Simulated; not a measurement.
Program: an electronic-structure code. Geometries: PBE0-D4/def2-TZVP. ΔE: electronic, gas phase. CCSD(T)/CBS adds triple-zeta CCSD(T) − MP2 to the extrapolated MP2 energy (def2 sets, frozen cores). This one scheme is used for every species. def2 core potentials past Kr. For Sn outer-core shells are correlated without core-valence functions, which leaves a few kJ/mol of doubt a bond. One conformer a species, not always the lowest.

Reaction (ligand exchange at the Sn–S bond): `C[O][SnH]([SH])[Cl]` + H–F → `C[O][SnH]([F])[Cl]` + H₂S

`C[O][SnH]([SH])[Cl]`:

```xyz
10

C     0.812    0.013   -1.469
O    -0.560    0.127   -1.160
Sn   -1.157    0.169    0.691
S    -0.264   -1.686    1.895
Cl   -0.199    2.057    1.657
H     1.373    0.907   -1.170
H     1.273   -0.863   -0.997
H     0.900   -0.099   -2.553
H    -2.845    0.282    0.638
H     0.668   -0.906    2.468
```

H–F:

```xyz
2

F    -0.215    0.195   -0.357
H     0.215   -0.195    0.357
```

`C[O][SnH]([F])[Cl]`:

```xyz
9

C     1.171    0.786    0.481
O    -0.088    0.317    0.929
Sn   -1.250   -0.701   -0.229
F    -1.677    0.439   -1.701
Cl   -0.037   -2.416   -1.178
H     1.668    1.250    1.335
H     1.066    1.537   -0.310
H     1.806   -0.027    0.112
H    -2.658   -1.184    0.562
```

H₂S:

Cartesian coordinates in Å:
```
S 0.353 0.139 0.490
H 0.334 0.547 -0.788
H -0.687 -0.686 0.298
```

| level | ΔE (kJ/mol) |
| --- | --- |
| SCS-MP2/def2-TZVPP | 7.7 |
| CCSD(T)/def2-TZVPP | 9.5 |

(1) What does CCSD(T)/CBS give? (Best estimate.)

(2) What do rigid-rotor, harmonic-oscillator terms from PBE0-D4/def2-TZVP frequencies (298.15 K, 1 bar) make of the CCSD(T)/CBS value? (Estimate.)

Largest T1 diagnostic among the species: 0.014.

Answers

(1) Computed: +11.7 kJ/mol. The listed levels differ from it by -4.0, -2.2 kJ/mol.

(2) Computed: ΔZPE = -3.7 kJ/mol, ΔH = +6.3 kJ/mol, ΔS = 7 J/(mol·K), ΔG = +4.2 kJ/mol.

From PBE to PBE0 (25 % exact exchange), in def2-TZVPP and without D4, ΔE moves by +5.0 kJ/mol. Leaving LDA and LC-ωPBE aside and taking each functional with its dispersion term where it has one, the values, not all of them listed here, spread over 19.7 kJ/mol, from B97M-V to HSE06-D4. LDA lies +9.8 kJ/mol from PBE without D4. The D4 term adds +9.4 kJ/mol with B3LYP and +5.3 kJ/mol with PBE0; it sums over pairs of atoms, weighted by their polarisabilities, and B3LYP, whose exchange is more repulsive, gets the larger term.

B3LYP here is the variant with VWN-RPA as its local correlation; programs differ in this.

CCSD(T)/CBS has its own doubt, a few kJ/mol and more with outer-core shells, so smaller differences from it don't rank the levels.

Wall-clock times of runs on species here (2 to 10 atoms): PBE0-D4/def2-TZVPP single point (4 runs), 0.15 to 2.8 s each on 2 to 4 threads; B97M-V/def2-TZVPP single point (4 runs), 0.45 to 6.5 s each on 2 to 4 threads; HSE06-D4/def2-TZVPP single point, 3.3 s on 4 threads; PBE0-D4/def2-TZVP relaxation (4 runs), 0.6 to 37 s each on 2 to 4 threads; CCSD(T)/def2-TZVPP single point (4 runs), 0.25 s to 2.5 min each on 2 to 4 threads; PBE0-D4/def2-TZVP vibrational analysis (4 runs), 1.2 s to 2.4 min each on 2 to 4 threads. The processor wasn't recorded. The program was a development build.
